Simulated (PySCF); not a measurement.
A PySCF script (with the pyscf-properties extension) for the NMR shieldings of `InChI=1S/C2H7BrGeSi/c3-1-2(4)5/h1H,4-5H3/b2-1-`, on a GFN2-xTB geometry:

```python
import basis_set_exchange as bse
import numpy as np
from pyscf import gto, dft
from pyscf.prop import nmr

atoms = """
Si   -1.311342   -1.139280    0.241741
C    -0.087862    0.279366   -0.041381
Ge    1.829811   -0.081977   -0.083964
C    -0.495589    1.524092   -0.213720
Br   -2.333827    2.027250   -0.198741
H    -0.517246   -2.361330    0.388827
H    -2.058516   -0.849691    1.465409
H    -2.191868   -1.218960   -0.923731
H     2.148833   -1.062524   -1.165942
H     2.593096    1.182586   -0.327909
H     2.278217   -0.678232    1.210981
H     0.147492    2.378014   -0.377597
"""
names = dict.fromkeys(["Si", "C", "Ge", "Br", "H"], "pcSseg-1")
basis = {el: gto.basis.parse(bse.get_basis(n, elements=[el], fmt="nwchem")) for el, n in names.items()}
mol = gto.M(atom=atoms, basis=basis, charge=0, verbose=0)
mf = dft.RKS(mol, xc="PBE0")
mf.grids.level = 2
mf.grids.alignment = dft.numint.BLKSIZE   # the property module wants whole blocks of grid points
mf.conv_tol = 1e-9
mf.kernel()

calc = nmr.RKS(mf)   # GIAO
C = mf.mo_coeff
Co = C[:, mf.mo_occ > 0]
resp = mf.gen_response(singlet=True, hermi=2)
def vind(x):   # induced exchange potential for any number of trial vectors
    d = np.einsum("pi,xij,qj->xpq", C, 2 * x.reshape(-1, C.shape[1], Co.shape[1]), Co, optimize=True)
    return np.einsum("xpq,pi,qj->xij", resp(d - d.transpose(0, 2, 1)), C, Co, optimize=True).ravel()
mo1, _ = nmr.rhf.solve_mo1(calc, with_cphf=vind)
sigma = calc.kernel(mo1)
for i, s in enumerate(sigma):   # ppm
    print("%2d %-2s %9.2f" % (i, mol.atom_pure_symbol(i), np.trace(s) / 3))
```

Question: What are the results?

Answer: 
```
 0 Si    431.18
 1 C      45.27
 2 Ge   1540.14
 3 C      34.04
 4 Br   1897.18
 5 H      27.66
 6 H      27.30
 7 H      27.29
 8 H      27.67
 9 H      27.84
10 H      27.67
11 H      24.39
```

These numbers come from an equivalent density-fitted implementation of the same equations, which agrees with the script to about 0.01 ppm for H and up to a few tenths of a ppm for heavy atoms, so last digits may differ.

Relativistic effects, spin–orbit coupling among them, are left out; they matter for Br, Ge and for the light atoms bonded to it.

Size and cost of the density-fitted run: 175 basis functions, 45 s wall time on 1 thread of an Arm Neoverse N1, shared host.
